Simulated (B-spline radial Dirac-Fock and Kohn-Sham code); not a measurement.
## How the binding energies of Db⁹²⁺ add up

System: dubnium as Db⁹²⁺ in the configuration [Ne] 3s2 3p1 (predicted ground configuration); nuclear rms radius 5.9599 fm (A = 268).

Calculated with a radial finite-basis atomic code, using Dirac-Fock (average of configuration) total-energy differences with a finite nucleus, the Breit interaction including its frequency dependence, and self-energy and vacuum-polarisation corrections. No correlation. Energies are counted from the vacuum level.

All terms are in eV, carry their sign (relaxation lowers the binding energy) and add up to the binding energy; ⟨r⟩ is the mean radius of the orbital in the initial state.

```tsv
subshell	−ε (Koopmans)	relaxation	Gaunt	retardation	QED	binding energy	⟨r⟩ (bohr)
1s	172116.4	-38.79	-818.00	71.94	-416.17	170915.4	0.011
2s	41693.2	-6.07	-104.25	7.95	-77.77	41513.0	0.045
2p1/2	40803.1	-9.95	-174.42	11.19	-13.15	40616.8	0.036
2p3/2	33039.5	-5.36	-95.67	25.03	-12.39	32951.1	0.047
3s	16728.5	-0.52	-28.08	3.15	-20.67	16682.4	0.112
3p	15023.3	-0.47	-31.36	6.67	-4.52	14993.7	0.121
```

For the deepest level, K (1s), the Breit terms make up -0.437 % of the binding energy, QED -0.243 % and orbital relaxation -0.023 %.

Going to the tabulated ground configuration of the next ion removes an electron from M2,3 (3p), computed at 14993.7 eV. NIST lists 16400 ± 400 eV as the ionisation energy of this species (theoretical), +1406.35 eV from the computed value. Where a p, d or f shell is open in either ion the computed value averages over both j values and all terms, while the table refers to the lowest levels; that difference holds spin-orbit splitting (largest in heavy or highly charged ions), term energies where several electrons share open shells, and correlation, and it can reach 10 % or more.
